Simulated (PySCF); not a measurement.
Isomers of C6H6OP2.

All values: PBE0/pcSseg-1 (PySCF) at GFN2-xTB geometries, gas phase, one conformer each.

Question: Rank by HOMO energy, lowest first.
A. `[CH3:1][C:2](=[O:3])[c:4]1[cH:5][p:6][cH:7][cH:8][p:9]1` with C1–C2–C4–C5 -1°
B. `[CH3:1][c:2]1[cH:3][p:4][c:5]([CH:6]=[O:7])[p:8][cH:9]1` with P4–C5–C6–O7 1°
C. `[CH2:1]=[CH:2]/[P:3]=[P:4]/[c:5]1[cH:6][cH:7][cH:8][o:9]1` with C1–C2–P3–P4 180°, P3–P4–C5–C6 0°

Answer: B (-7.42 eV), A (-7.21 eV), C (-6.18 eV).

Question: Rank by dipole moment, highest first.
A. `[CH3:1][c:2]1[p:3][cH:4][p:5][cH:6][c:7]1[CH:8]=[O:9]` with C6–C7–C8–O9 180°
B. `[CH3:1][C:2](=[O:3])[c:4]1[cH:5][cH:6][p:7][cH:8][p:9]1` with C1–C2–C4–C5 1°
C. `[CH3:1][c:2]1[cH:3][p:4][cH:5][c:6]([CH:7]=[O:8])[p:9]1` with C5–C6–C7–O8 0°
D. `[CH3:1][C:2](=[O:3])[c:4]1[p:5][cH:6][cH:7][cH:8][p:9]1` with C1–C2–C4–P5 179°
E. `[CH3:1][c:2]1[cH:3][p:4][c:5]([CH:6]=[O:7])[p:8][cH:9]1` with P4–C5–C6–O7 1°
F. `[CH3:1][C:2](=[O:3])[c:4]1[cH:5][p:6][cH:7][cH:8][p:9]1` with C1–C2–C4–C5 -1°

Answer: E (4.93 D), C (3.95 D), D (3.60 D), B (3.33 D), F (2.39 D), A (1.15 D).

All values together:

| SMILES | μ (D) | HOMO (eV) | LUMO (eV) | lowest IAO charge (e) | highest IAO charge (e) | lowest Hirshfeld charge (e) | highest Hirshfeld charge (e) |
| --- | --- | --- | --- | --- | --- | --- | --- |
| CC(=O)c1pcccp1 | 3.60 | -7.27 | -2.75 | -0.522 (C) | +0.489 (P) | -0.230 (O) | +0.151 (P) |
| Cc1pcpcc1C=O | 1.15 | -7.41 | -2.69 | -0.615 (C) | +0.414 (P) | -0.192 (O) | +0.127 (C) |
| CC(=O)c1cpccp1 | 2.39 | -7.21 | -2.83 | -0.476 (C) | +0.460 (P) | -0.222 (O) | +0.155 (C) |
| CC(=O)c1ccpcp1 | 3.33 | -7.21 | -2.86 | -0.638 (C) | +0.493 (P) | -0.228 (O) | +0.151 (C/P) |
| C=C/P=P/c1ccco1 | 1.17 | -6.18 | -2.83 | -0.331 (C) | +0.178 (H) | -0.107 (C) | +0.069 (H) |
| Cc1cpcc(C=O)p1 | 3.95 | -7.40 | -2.91 | -0.423 (C) | +0.412 (P) | -0.215 (O) | +0.124 (P) |
| Cc1cpc(C=O)pc1 | 4.93 | -7.42 | -2.79 | -0.526 (C) | +0.488 (P) | -0.229 (O) | +0.156 (P) |

Conformers: `[CH3:1][C:2](=[O:3])[c:4]1[p:5][cH:6][cH:7][cH:8][p:9]1` with C1–C2–C4–P5 179°; `[CH3:1][c:2]1[p:3][cH:4][p:5][cH:6][c:7]1[CH:8]=[O:9]` with C6–C7–C8–O9 180°; `[CH3:1][C:2](=[O:3])[c:4]1[cH:5][p:6][cH:7][cH:8][p:9]1` with C1–C2–C4–C5 -1°; `[CH3:1][C:2](=[O:3])[c:4]1[cH:5][cH:6][p:7][cH:8][p:9]1` with C1–C2–C4–C5 1°; `[CH2:1]=[CH:2]/[P:3]=[P:4]/[c:5]1[cH:6][cH:7][cH:8][o:9]1` with C1–C2–P3–P4 180°, P3–P4–C5–C6 0°; `[CH3:1][c:2]1[cH:3][p:4][cH:5][c:6]([CH:7]=[O:8])[p:9]1` with C5–C6–C7–O8 0°; `[CH3:1][c:2]1[cH:3][p:4][c:5]([CH:6]=[O:7])[p:8][cH:9]1` with P4–C5–C6–O7 1°.

Cost: 7 timed runs behind this (PBE0/pcSseg-1 NMR shielding; inputs of 15 atoms) took 37 s to 2.2 min of wall time each (median 46 s), on one thread of Arm Neoverse V1 or Arm Neoverse V2 (where recorded). Some hosts were shared, so the times are rough.
